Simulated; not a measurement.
Species: C₆H₁₁, net charge -1, singlet state. SMILES: [CH2-]/C=C\CCC
Geometry: optimised at B3LYP-D3(BJ)/def2-TZVP.

Parts of the frozen-core correlation energy in cc-pVTZ (hartree). Frozen orbitals: 6; correlated occupied orbitals by spin: 18 and 18; virtual: 310 and 310.

```
term                            value
-------------------------  ----------
reference (HF)             -233.60251
MP2 opposite-spin            -0.81186
MP2 same-spin                -0.24225
CCSD correlation             -1.10729
(T)                          -0.04949
T1 diagnostic                   0.012
largest doubles amplitude       0.048
```
